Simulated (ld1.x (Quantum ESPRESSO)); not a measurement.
# americium PAW: all-electron and pseudo phase curves

```json
{"Element": "americium", "Generator": "ld1.x (Quantum ESPRESSO) 7.5", "Type": "PAW", "Functional": "PBE", "Relativity": "scalar-relativistic", "Frozen core": "[Xe] 4f14 5d10 5f7", "Valence charge": "10", "Reference configuration": "6s2 6p6 6d0 7s2 7p0", "Partial waves": "6s (bound): rcut 2.00, rcutus 2.65 bohr; 7s (bound): rcut 2.00, rcutus 2.65 bohr; 6p (bound): rcut 2.50, rcutus 3.20 bohr; 7p (bound, empty): rcut 2.50, rcutus 3.20 bohr; 6d (bound, empty): rcut 2.95, rcutus 3.70 bohr; 6d channel at 1.25 Ry: rcut 2.95, rcutus 3.70 bohr", "Local potential": "all-electron potential smoothed inside 2.20 bohr (lloc = -2)", "Core correction": "Bessel-smoothed model core, default radius (core density twice the valence density)", "Augmentation charge": "BESSEL, radius 1.75 bohr"}
```

The phase is arctan(r·u′/u) with u = r·R(r), unwrapped; energies in Ry, scanned from -6 to 5 Ry. A pole is an energy at which the radial function vanishes at the test radius. The pseudo phase is shifted by a multiple of π to meet the all-electron one at the reference energy, and phase errors are pseudo minus all-electron; the curves can meet again beyond the range given. Levels narrower than the energy grid can be missing from the lists of poles.

```csv
channel,radius (bohr),reference energy (Ry),"poles, all-electron","poles, pseudo",unbroken range about the reference energy with phases within 0.05 rad,phase error 1 Ry above the reference energy (rad)
s,4.01,-0.28,"0.49, 4.37","0.47, 2.74",below 1.1,-0.014
p,4.01,-0.07,"-1.66, 1.48","-1.66, -1.36, 1.38",-1.3 to 3.2,-0.017
d,4.01,-0.09,"0.25, 3.10","0.25, 3.22",-2.6 to 4.1,+0.000
```

The ghost test of this file was not conclusive. Its overlap operator is not positive definite in a basis up to 400 Ry (lowest eigenvalue p -0.45, d -0.36), so the file is unfit for use: the generalised eigenproblem breaks down once the basis is large enough, and its test numbers describe a broken file.

Phases in the s channel:

```
E (Ry)  all-electron  pseudo
 -6.00         1.465   1.465
 -5.48         1.459   1.459
 -4.96         1.453   1.453
 -4.44         1.445   1.445
 -3.92         1.434   1.434
 -3.40         1.425   1.425
 -2.88         1.409   1.409
 -2.36         1.387   1.387
 -1.84         1.352   1.352
 -1.32         1.287   1.287
 -0.80         1.097   1.096
 -0.28        -0.579  -0.579
  0.24        -1.480  -1.484
  0.76        -1.637  -1.653
  1.28        -1.758  -1.842
  1.80        -2.029  -3.761
  2.32        -3.751  -4.603
  2.84        -4.470  -4.730
  3.36        -4.609  -4.823
  3.88        -4.672  -4.987
  4.40        -4.715  -6.048
  4.92        -4.752  -7.516
```

Run time: the calculation behind this took 1.6 s on one thread (processor not recorded).
